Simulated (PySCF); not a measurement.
Ga2(mu-NH2)2(Me)4 (C₄H₁₆Ga₂N₂), SMILES [CH3][Ga]([CH3])[NH2].[CH3][Ga]([CH3])[NH2] (of the two monomers; the molecule is their bridged dimer), neutral, multiplicity 1. Atoms are numbered in the order given.

```xyz
24

Ga     0.0000     0.0000     1.4886
Ga     0.0000     0.0000    -1.4886
N      1.3960     0.0000     0.0000
H      2.0070    -0.8181     0.0000
H      2.0070     0.8181     0.0000
C      0.0000     1.7843     2.3631
H     -0.8884     1.9204     3.0014
H      0.0000     2.5908     1.6107
H      0.8884     1.9204     3.0014
C      0.0000    -1.7843     2.3631
H     -0.8884    -1.9204     3.0014
H      0.8884    -1.9204     3.0014
H      0.0000    -2.5908     1.6107
N     -1.3960     0.0000     0.0000
H     -2.0070    -0.8181     0.0000
H     -2.0070     0.8181     0.0000
C      0.0000     1.7843    -2.3631
H     -0.8884     1.9204    -3.0014
H      0.8884     1.9204    -3.0014
H      0.0000     2.5908    -1.6107
C      0.0000    -1.7843    -2.3631
H     -0.8884    -1.9204    -3.0014
H      0.0000    -2.5908    -1.6107
H      0.8884    -1.9204    -3.0014
```
Charge 0, spin multiplicity 1.

Geometry: B3LYP-D3(BJ)/def2-SVP. The isomer is the one that the SMILES or the coordinates give; other isomers of the formula were not compared. The values are those of a single conformer.

These are HF/pcSseg-1 in PySCF values and carry that method's errors.

GIAO shieldings, no solvent; atoms alike by connectivity are averaged. δ = σ(ref) − σ: ¹⁵N against NH3 (σ = 267.3 ppm); ¹H against TMS (σ = 31.99 ppm); ¹³C against TMS (σ = 192.6 ppm), references at their B3LYP-D3(BJ)/def2-TZVP geometries, non-relativistic.

```csv
nucleus,atoms,count,δ (ppm)
¹⁵N,"N3, N14",2,19.1
¹H,"H4, H5, H15, H16",4,0.52
¹H,"H7, H8, H9, H11, H12, H13, H18, H19, H20, H22, H23, H24",12,-0.10
¹³C,"C6, C10, C17, C21",4,-9.1
```
